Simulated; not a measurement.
Valence configurations of Hs3+ (all share [Rn]). Calculated with a radial shooting solver on a logarithmic mesh with Libxc functionals: Dirac Kohn-Sham, LDA (Slater exchange, Perdew-Wang correlation), spin-unpolarised, spherical densities, finite nucleus; open shells fill j = l - 1/2 first; Fermi nuclear charge, rms radius 5.97 fm (estimated from 0.836 A^(1/3) + 0.57 fm). Energies are relative to 5f14 6d4 7s1; eigenvalues in eV.

| valence | E (eV) | e(5f5/2) | e(5f7/2) | e(6d3/2) | e(6d5/2) | e(7p1/2) |
|---|---|---|---|---|---|---|
| 5f14 6d4 7s1 | 0.000 | -75.786 | -71.275 | -35.260 | - | - |
| 5f14 6d4.5 7s0.5 | 0.355 | -74.741 | -70.232 | -34.546 | -32.113 | - |
| 5f14 6d5 | 0.813 | -73.713 | -69.206 | -33.840 | -31.449 | - |
| 5f14 6d3 7s2 | 2.190 | -78.384 | -73.866 | -36.966 | - | - |
| 5f13.5 6d4.5 7s1 | 19.847 | -79.069 | -74.492 | -36.179 | -33.593 | - |
| 5f13.5 6d5 7s0.5 | 20.014 | -78.005 | -73.431 | -35.451 | -32.909 | - |
| 5f13 6d4 7s1 7p1 | 49.425 | -85.573 | -80.923 | -39.392 | - | -27.592 |
| 5f13 6d3 7s1 7p2 | 61.839 | -89.263 | -84.604 | -41.930 | - | -28.893 |
| 5f12 6d6 7s1 | 86.682 | -88.966 | -84.191 | -38.861 | -35.947 | - |
| 5f12 6d4 7s1 7p2 | 106.76 | -95.531 | -90.741 | -43.566 | - | -29.366 |

NIST lists [Rn] 5f14 6d4 7s1 as the ground configuration; this level of theory agrees among the configurations tried. The energies are those of spherical spin-averaged densities, not of single terms.

Run times: 10 timed runs behind this needed 0.14 to 0.15 s of wall time each (median 0.14 s), on one thread (processor not recorded).
